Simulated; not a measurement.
Results of a calculation; reference values are marked as such.
All-electron atom: As in [Ar] 3d10 4s1 4p3 5p1 (not the ground configuration).

Code: a radial shooting solver on a logarithmic mesh with Libxc functionals. Model: scalar-relativistic Kohn-Sham, BP86, spin-unpolarised, spherical densities, point nucleus.

Energy parts (hartree):
| part | energy |
|---|---|
| total | -2260.80527 |
| kinetic | 2304.32762 |
| electron-nucleus | -5440.21939 |
| Hartree | 959.06650 |
| exchange-correlation | -83.98001 |

Orbitals (lengths in bohr, moments of r in powers of bohr; <r^-3> diverges for s and p1/2; r(max) is where P^2 peaks; r(90%) holds 90 % of the orbital's charge):
orbital  occ.  eigenvalue (hartree)  <r^-3>  r(90%)     <r^2>   r(max)
1s          2             -431.0953       -  0.0813  0.002786  0.02973
2s          2             -54.93969       -   0.314   0.04848   0.1700
2p          6             -48.20922    1107   0.289   0.03846   0.1363
3s          2              -7.28036       -   0.893    0.4124   0.5216
3p          6              -5.19945   153.4   0.946    0.4473   0.5209
3d         10              -1.77947   16.97    1.13    0.5766   0.4765
4s          1              -0.76057       -    2.76     3.951    1.583
4p          3              -0.38635   10.67    3.48     6.085    1.881
4d          0              -0.03252  0.1217    11.3     59.30    5.804
5s          0              -0.09390       -    8.97     41.40    5.136
5p          1              -0.04821  0.6956    11.9     74.90    7.229

The highest occupied level is 5p at -1.312 eV. The configuration is held as typed, so some empty levels lie below it. Summed over all electrons, <r^2> = 106.7 bohr^2, which gives a Langevin (diamagnetic) susceptibility term of -84.5 x 10^-6 cm^3/mol. The density falls to 0.001 e/bohr^3 at r = 4.17 bohr.

Timing: the calculation behind this took 0.16 s of wall time on one thread (processor not recorded).
